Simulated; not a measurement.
Intended: BF2 (SMILES F[B]F), doublet, geometry from GFN2-xTB, the program with MP2/cc-pVDZ.

The program was given this input:
Input:
```yaml
crystal:
  atoms:
    - {symbol: B, position_ang: [-0.00140670, 0.56005390, 0.03773480]}
    - {symbol: F, position_ang: [1.10620118, -0.15288980, -0.00904578]}
    - {symbol: F, position_ang: [-1.10541968, -0.15825125, -0.01191800]}
basis:
  gaussian:
    orbitals: cc-pVDZ
magnetization: {spin_polarized: true, initial_magnetization: 1}
correlation: {method: mp2}
```

It wrote (shortened):

```
Error: YAML parse error: error: line 2 column 3: crystal: missing field `lattice` (a structure is typed as `lattice` and `atoms`, a molecule's as `atoms` in Å alone, or read from a run's directory, `checkpoint`)
 --> <input>:2:3
  |
1 | crystal:
2 |   atoms:
  |   ^ crystal: missing field `lattice` (a structure is typed as `lattice` and `atoms`, a molecule's as `atoms` in Å alone, or read from a run's directory, `checkpoint`)
3 |     - {symbol: B, position_ang: [-0.00140670, 0.56005390, 0.0377348…
4 |     - {symbol: F, position_ang: [1.10620118, -0.15288980, -0.009045…
  |
```

**Question.** What went wrong, and how is it mended?

**Answer.** periodic was left out. The program stops before any SCF cycle: `Error: YAML parse error: error: line 2 column 3: crystal: missing field 'lattice' (a structure is typed as 'lattice' and 'atoms', a molecule's as 'atoms' in Å alone, or read from a run's directory, 'checkpoint')`. Mend: periodic: [false, false, false].
```diff
 crystal:
+  periodic: [false, false, false]
   atoms:
```
The mended run converges to -224.05006 Eh.
